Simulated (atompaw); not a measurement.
# Cutoff test, gold (Au), PAW (atompaw)

- Element: Au (Z = 79)
- Generator: atompaw 4.2.0.5
- Type: PAW
- Functional: PBE
- Relativity: scalar-relativistic
- Frozen core: [Xe] 4f14
- Valence charge: 11
- Reference configuration: 5d10 6s0.5 6p0 (charge +0.5)
- Partial waves: 6s (bound): rc 3.00 bohr; 6s channel at 1.45 Ry: rc 3.00 bohr; 6p (bound, empty): rc 3.00 bohr; 6p channel at 4.6 Ry: rc 3.00 bohr; 5d (bound): rc 3.00 bohr; 5d channel at 1.6 Ry: rc 3.00 bohr
- Local potential: ultrasoft scheme with l = 3 at 0.5 Ry, radius 2.26 bohr
- Core correction: smooth core density matched at 2.05 bohr
- Augmentation charge: besselshape compensation charge, radius 2.95 bohr; PAW radius 3.00 bohr; waves and projectors: custom rrkj gramschmidtortho

The pseudo-atom Hamiltonian at the reference potential is diagonalised in spherical Bessel functions j_l(qr) that vanish at 20 bohr, with q² up to the cutoff. All-electron valence levels (Ry): 6s -0.6891, 6p -0.2624, 5d -0.8057.

Problem. How do the lowest levels (Ry) of each channel move with the cutoff, and are there ghosts?

Solution.

| cutoff (Ry) | s #1 | p #1 | p #2 | d #1 | d #2 | f #1 | Σ f·Δε (mRy) |
| --- | --- | --- | --- | --- | --- | --- | --- |
| 8 | -0.6891 | -0.2623 | -0.0360 | -0.7854 | -0.0266 | 0.0371 | 202.7 |
| 10 | -0.6891 | -0.2624 | -0.0360 | -0.8039 | -0.0266 | 0.0371 | 17.7 |
| 12 | -0.6891 | -0.2624 | -0.0360 | -0.8054 | -0.0267 | 0.0371 | 2.8 |
| 15 | -0.6891 | -0.2624 | -0.0360 | -0.8054 | -0.0267 | 0.0371 | 2.5 |
| 18 | -0.6891 | -0.2624 | -0.0360 | -0.8056 | -0.0267 | 0.0371 | 0.6 |
| 21 | -0.6891 | -0.2624 | -0.0360 | -0.8056 | -0.0267 | 0.0371 | 0.2 |
| 25 | -0.6891 | -0.2624 | -0.0360 | -0.8056 | -0.0267 | 0.0371 | 0.2 |
| 400 | -0.6891 | -0.2624 | -0.0360 | -0.8057 | -0.0267 | 0.0371 | 0.0 |

Result: no extra level below or beside the all-electron valence levels (s, p, d, f tested); 10 mRy is reached at 12 Ry and 1 mRy at 18 Ry.

Run time: the atompaw run behind this took 13 s (wall time) on one thread (processor not recorded).
